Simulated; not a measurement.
The numbers below are computed, except where a source is named.
All-electron atom: the uranium ion U4+ in [Rn] 5f2 (the NIST ground configuration).

Level of theory: Dirac Kohn-Sham, OLYP, spin-unpolarised, spherical densities, finite nucleus; open shells fill j = l - 1/2 first; Fermi nuclear charge, rms radius 5.8571 fm (a radial shooting solver on a logarithmic mesh with Libxc functionals).

Energy parts (hartree):
| part | energy |
|---|---|
| total | -28071.4113 |
| kinetic | 34322.2944 |
| electron-nucleus | -72262.7103 |
| Hartree | 10355.4924 |
| exchange-correlation | -486.4879 |

Orbitals (lengths in bohr, moments of r in powers of bohr; <r^-3> diverges for s and p1/2; r(90%) holds 90 % of the orbital's charge):
orbital  occ.  eigenvalue (hartree)      <r>  <r^-3>  r(90%)  small-component weight
1s1/2       2             -4250.940  0.01366       -  0.0253                1.27e-01
2s1/2       2             -795.5013  0.05656       -  0.0895                3.00e-02
2p1/2       2             -767.9917  0.04577       -  0.0775                3.02e-02
2p3/2       4             -627.4035  0.05599   35330  0.0910                2.55e-02
3s1/2       2             -201.9586   0.1472       -   0.217                1.03e-02
3p1/2       2             -189.2656   0.1382       -   0.209                1.03e-02
3p3/2       4             -156.8657   0.1566    8763   0.235                8.90e-03
3d3/2       4             -136.4700   0.1350    1561   0.210                8.79e-03
3d5/2       6             -129.8860   0.1405    1201   0.217                8.45e-03
4s1/2       2             -52.52906   0.3200       -   0.459                3.74e-03
4p1/2       2             -46.77538   0.3182       -   0.461                3.64e-03
4p3/2       4             -38.31840   0.3547    2313   0.512                3.11e-03
4d3/2       4             -29.07293   0.3514   386.5   0.521                2.90e-03
4d5/2       6             -27.51473   0.3623   289.4   0.536                2.78e-03
4f5/2       6             -15.35383   0.3515   71.43   0.545                2.44e-03
4f7/2       8             -14.94721   0.3569   66.85   0.553                2.38e-03
5s1/2       2             -12.77098   0.6672       -   0.942                1.20e-03
5p1/2       2             -10.52869   0.6937       -   0.987                1.11e-03
5p3/2       4              -8.52041   0.7722   547.5    1.10                9.29e-04
5d3/2       4              -5.21554   0.8637   75.75    1.26                7.40e-04
5d5/2       6              -4.91538   0.8912   55.99    1.30                7.00e-04
5f5/2       2              -1.48030    1.310   6.701    2.05                3.40e-04
5f7/2       0              -1.44402    1.336   6.164    2.09                3.27e-04
6s1/2       2              -3.08385    1.443       -    2.04                3.07e-04
6p1/2       2              -2.40888    1.587       -    2.26                2.54e-04
6p3/2       4              -2.04215    1.780   98.48    2.53                2.05e-04
6d3/2       0              -1.22042    2.333   9.592    3.41                1.20e-04
6d5/2       0              -1.18264    2.408   7.072    3.51                1.13e-04
7s1/2       0              -1.12988    3.115       -    4.32                7.45e-05

The highest occupied level is 5f5/2 at -40.281 eV. For comparison, the ionisation energy in NIST's Atomic Spectra Database is 46 eV (theoretical). In exact Kohn-Sham theory the highest level is minus the ionisation energy, but local and semilocal functionals leave it too shallow, through self-interaction and a potential that decays too fast; potentials with the right tail come closer. Summed over all electrons, <r^2> = 47.07 bohr^2, which gives a Langevin (diamagnetic) susceptibility term of -37.3 x 10^-6 cm^3/mol.

Beside tabulated values, note that spin-unpolarised runs miss the spin-polarisation part of the exchange energy of open shells.

The calculation behind this needed 0.19 s on one thread of Arm Neoverse V2. The host was shared with other jobs.
